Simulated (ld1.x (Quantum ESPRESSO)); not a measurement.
## Pseudopotential generation for cadmium: ultrasoft, PBE, scalar-relativistic.

cadmium (Cd), ultrasoft, made with ld1.x (Quantum ESPRESSO) 7.5 (PBE, scalar-relativistic). Core [Ar] 3d10, reference 4s2 4p6 4d10 5s0 5p0 (charge +2). Waves: 4s (bound): rcut 1.20, rcutus 1.45 bohr; 5s (bound, empty): rcut 1.20, rcutus 1.45 bohr; 4p (bound): rcut 1.25, rcutus 1.40 bohr; 5p (bound, empty): rcut 1.25, rcutus 1.40 bohr; 4d (bound): rcut 1.70, rcutus 2.00 bohr; 4d channel at 2.05 Ry: rcut 1.70, rcutus 2.00 bohr; 4f channel at 0.05 Ry: rcut 1.30, rcutus 1.70 bohr; 4f channel at 2.8 Ry: rcut 1.30, rcutus 1.70 bohr. Local part: all-electron potential smoothed inside 1.25 bohr (lloc = -1). Core correction: a·sin(br)/r model core inside 0.70 bohr. Augmentation charge: built from norm-conserving waves at rcut, not smoothed further.

All-electron outer shells of the reference configuration (PBE, scalar-relativistic, ld1.x):

```
shell  level (eV)  outermost node (bohr)  outermost maximum (bohr)
   3d     -412.42                      –                      0.27
   4s     -124.83                   0.43                      0.79
   4p      -85.90                   0.43                      0.84
   4d      -30.44                   0.42                      0.98
   5s      -21.31                   1.06                      2.15
   5p      -14.59                   1.18                      2.60
```

**Question.** Does the generator finish with these settings?

**Answer.** Yes, a potential is produced.

**Question.** Is the overlap operator S = 1 + Σ q|β⟩⟨β| positive definite (Bessel basis up to 400 Ry)?

**Answer.** Yes: its lowest eigenvalue is 0.07 (s channel).

Test run stopped at test 2 of 7 (negative rho), 1 before it not solved. Not counted: 4s2 4p6 4d10 5s2 5p0 (pseudo-atom not self-consistent, printed error -23.4 eV).

A Bessel basis up to 400 Ry misses an occupied level by 2.39 Ry, so cutoffs and ghosts were not judged.

Timing: the calculation behind this took 7.1 s of wall time on one thread (processor not recorded).
